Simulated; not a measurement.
Reactions of AlClF2, SMILES `[F][Al]([F])[Cl]`.

Computed with an electronic-structure code on PBE0-D4/def2-TZVP structures; ΔE is electronic, products minus reactants. CCSD(T)/CBS adds triple-zeta CCSD(T) − MP2 to the extrapolated MP2 energy (def2 sets, frozen cores). Small cases extrapolate CCSD(T) itself. No spin–orbit coupling; open shells (•) take unrestricted orbitals. Spin–orbit coupling would lower the free atoms: a little for Cl. Bonds to Se are less sure, by a few kJ/mol each and by 10 to 20 or more in all where they break to atoms, as the def2 sets lack core-valence functions. Scalar relativity is left out up to krypton. Each species was taken in one conformer, which may not be the lowest. Close contacts that the SMILES don't draw, and that count in the energies: Al···F 1.99 Å in `[F][Al]([F])[S][AlH2]`.

Task: Order these by ΔE at CCSD(T)/CBS, lowest first. (Estimate.)
A. `[F][Al]([F])[Cl]` → `[F][Al][F]`• + Cl•
B. `[F][Al]([F])[Cl]` + H₂Se → `[F][Al]([Cl])[SeH]` + H–F
C. `[F][Al]([F])[Cl]` + `CC(C)N` → `CC(C)[NH][Al]([F])[F]` + HCl
D. `[F][Al]([F])[Cl]` + NH₃ → `[NH2][Al]([F])[Cl]` + H–F
E. `[F][Al]([F])[Cl]` + `[AlH2][SH]` → `[F][Al]([F])[S][AlH2]` + HCl

Result: E (+14.8 kJ/mol), B (+53.4 kJ/mol), C (+63.4 kJ/mol), D (+79.6 kJ/mol), A (+499.6 kJ/mol).

Largest T1 diagnostic: 0.015, for `[F][Al][F]`•.

Extrapolated directly: `[F][Al]([F])[Cl]` → `[F][Al][F]`• + Cl•.

Wall times of runs on species here (2 to 15 atoms): PBE0-D4/def2-TZVP relaxation (12 runs), 0.65 to 48 s each on 2 to 4 threads, plus one NVIDIA H100 GPU for one of the runs; PBE0-D4/def2-TZVP vibrational analysis (11 runs), 1.2 s to 2.5 min each on 2 to 4 threads. They ran on various AMD EPYC and Arm Neoverse processors (where recorded). Some hosts and some GPUs were shared, so the times are rough. The program was a development build.
